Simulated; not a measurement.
A made-up structure of C2H5BSi, closed shell:

```
atom    x (Å)    y (Å)    z (Å)
  B1   0.3830  -0.8548   0.3398
 Si2   0.4552   0.3340  -0.8947
  C3  -0.7802   1.8339  -0.7842
  C4   0.2933  -1.7299   1.2953
  H5  -0.7996   2.6106  -1.5053
  H6  -1.4499   1.8564   0.0371
  H7   1.4773   0.0833  -1.9360
  H8   0.8755  -1.6415   2.2120
  H9  -0.3679  -2.5929   1.2238
```

It is relaxed with PBE-D4/def2-SVP and then PBE0-D4/def2-TZVP. Atoms count as bonded within 1.22 times the sum of their covalent radii (H–H: 0.88 Å). The end point is not checked to be a true minimum.

Does its bonding change? (A judgement: the text doesn't fix the answer.)

By the calculation: No: no bond forms or breaks.

Where it ends: The first stage lowers the energy by 1.48 eV in 8 steps. It ends as C₂H₅BSi ([CH2][B][SiH][CH2]):
B1  (0.339, -0.891, 0.426)
Si2  (0.385, 0.478, -0.949)
C3  (-0.692, 1.808, -0.866)
C4  (0.292, -1.853, 1.415)
H5  (-0.720, 2.609, -1.596)
H6  (-1.404, 1.892, -0.052)
H7  (1.349, 0.377, -2.066)
H8  (0.878, -1.785, 2.328)
H9  (-0.339, -2.736, 1.347)
(Å)

Labels in which every atom is bracketed show which atoms are joined, not bond orders.

For scale, one of the runs: PBE0-D4/def2-TZVP relaxation, 160 basis functions, launched by `dft run in.yaml --threads 2 --pin off --events-out ev --progress --plain --max-ram 4352MiB`. Hardware: 2 CPU threads of an Arm Neoverse V1, shared host. Wall time about 25 s.
